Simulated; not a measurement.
`C[N]1[CH2][AlH]1` → `[CH2]` (triplet) + `[CH2]1[NH][AlH]1` at 298.15 K and 1 bar (formal loss of a carbene).

Computed with an electronic-structure code on PBE0-D4/def2-TZVP structures; ΔE is electronic, products minus reactants. CCSD(T)/CBS adds triple-zeta CCSD(T) − MP2 to the extrapolated MP2 energy (def2 sets, frozen cores). This one scheme is used for every species. Triplets are unrestricted, without spin–orbit coupling.

| species | CCSD(T)/CBS energy (Eh) | H − E (kJ/mol) | S (J/(mol·K)) |
| --- | --- | --- | --- |
| `C[N]1[CH2][AlH]1` | -376.37499 | 216.4 | 302.8 |
| `[CH2]` (triplet) | -39.09499 | 55.4 | 195.3 |
| `[CH2]1[NH][AlH]1` | -337.12157 | 139.0 | 270.1 |

H − E and S are ideal-gas, rigid-rotor, harmonic terms from PBE0-D4/def2-TZVP, with the whole ground term of open shells counted as degenerate. 1 Eh = 2625.50 kJ/mol, R = 8.31446 J/(mol·K).

Q: By hand: ΔE, ΔH, ΔS and ΔG.

A: ΔE = (-39.09499) + (-337.12157) − (-376.37499) = 0.15843 Eh = 416.0 kJ/mol. Δ(H − E) = 55.4 + 139.0 − 216.4 = -22.0, so ΔH = 394.0 kJ/mol. ΔS = 195.3 + 270.1 − 302.8 = 162.6 J/(mol·K). ΔG = 394.0 − 298.15 × (162.6)/1000 = 345.5 kJ/mol.

Q: By hand: the equilibrium constant, and the temperature at which ΔG would vanish if ΔH and ΔS stayed fixed.

A: log₁₀ K = −ΔG/(RT ln 10) = -60.5. ΔG = 0 at ΔH/ΔS = 2423 K.

The number of gas molecules changes by +1, which sets the sign of ΔS. A doubt of 5 kJ/mol in ΔE shifts log₁₀ K by 0.9 here. A triplet takes part, so the spin changes. These are equilibria of isolated gas molecules and say nothing of rates. Largest T1 diagnostic: 0.015 (customary marks: 0.02 for closed shells, 0.045 for open ones).

Wall times of runs on species here (3 to 10 atoms): PBE0-D4/def2-TZVP relaxation (3 runs), 2.4 to 29 s each; PBE0-D4/def2-TZVP vibrational analysis (3 runs), 1.9 s to 2.3 min each. They ran on 2 threads of AMD EPYC 7R13 or Arm Neoverse V2. The hosts were shared, and the program was a development build.
